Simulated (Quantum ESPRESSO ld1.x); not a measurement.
The numbers below are computed, except where a source is named.
The mean radii <r> (bohr) of the occupied orbitals of an atom or ion are listed with their occupations. Code: ld1.x of Quantum ESPRESSO 7.5. Model: Dirac Kohn-Sham, relativistic LDA (MacDonald-Vosko exchange, VWN5 correlation), spin-unpolarised, spherical densities, point nucleus.

orbital  occ.      <r>
1s1/2       2  0.01486
2s1/2       2  0.06135
2p1/2       2  0.05003
2p3/2       4  0.05934
3s1/2       2   0.1527
3p1/2       2   0.1429
3p3/2       4   0.1576
3d3/2       3   0.1346

Name the element and its charge. Open shells, if any, fill j = l - 1/2 first.

Answer. Z = 87, francium, charge +66: Fr66+ in [Ar] 3d3. The 1s radius gives Z: for a bare nucleus <r> = (2 gamma + 1)/(2Z) with gamma = sqrt(1 - (Z/c)^2), 0.01463 bohr for Z = 87, and screening makes it slightly larger (0.01486 here). The occupations add up to 21, and the charge is Z minus that.

Time and hardware: the run behind this took 0.81 s of wall time on one thread (processor not recorded).
